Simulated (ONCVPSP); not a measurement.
# An all-electron radial function and its pseudo partner (At)

Columns: radius, all-electron u(r) and pseudo u(r) of the 5s shell (level -187.38 eV) of astatine in the configuration [Kr] 4d10 4f14 5s2 5p6 5d10 6s1.5 6p5.5; PBE, scalar-relativistic, ONCV scheme, ONCVPSP 4.0.1.

| r (bohr) | all-electron | pseudo |
| --- | --- | --- |
| 0.096 | 0.3829 | 0.0293 |
| 0.192 | -0.0848 | 0.1247 |
| 0.288 | -0.7802 | 0.3189 |
| 0.384 | -0.3405 | 0.5947 |
| 0.480 | 0.4471 | 0.8935 |
| 0.576 | 1.0402 | 1.1432 |
| 0.672 | 1.3221 | 1.2879 |
| 0.768 | 1.3576 | 1.3072 |
| 0.864 | 1.2454 | 1.2175 |
| 0.960 | 1.0655 | 1.0569 |
| 1.056 | 0.8703 | 0.8691 |
| 1.152 | 0.6881 | 0.6879 |
| 1.248 | 0.5315 | 0.5313 |
| 1.344 | 0.4032 | 0.4030 |
| 1.440 | 0.3019 | 0.3017 |
| 1.536 | 0.2235 | 0.2234 |
| 1.632 | 0.1642 | 0.1642 |
| 1.728 | 0.1199 | 0.1198 |
| 1.824 | 0.0870 | 0.0870 |
| 1.920 | 0.0629 | 0.0628 |
| 2.016 | 0.0453 | 0.0453 |
| 2.112 | 0.0325 | 0.0325 |
| 2.208 | 0.0233 | 0.0233 |
| 2.304 | 0.0166 | 0.0166 |
| 2.400 | 0.0118 | 0.0118 |
| 2.496 | 0.0084 | 0.0084 |

Problem. How many radial nodes do the two functions have?

Solution. The all-electron 5s function has n − l − 1 = 4 (the table is too coarse to show those close to the nucleus); the pseudo-wave has 0, since the states of the same l below it are removed with the core.

Problem. At about which radius was the pseudo-wave matched?

Solution. 1.20 bohr, where the columns begin to agree (steps of 0.10 bohr).

Problem. Is the pseudo-wave norm-conserving?

Solution. Yes: the ONCV scheme keeps the norm inside the radius equal to the all-electron one, which fixes the energy derivative of the logarithmic derivative at the level.

Run time: the ONCVPSP run behind this took 4.9 s (wall time) on one thread (processor not recorded).
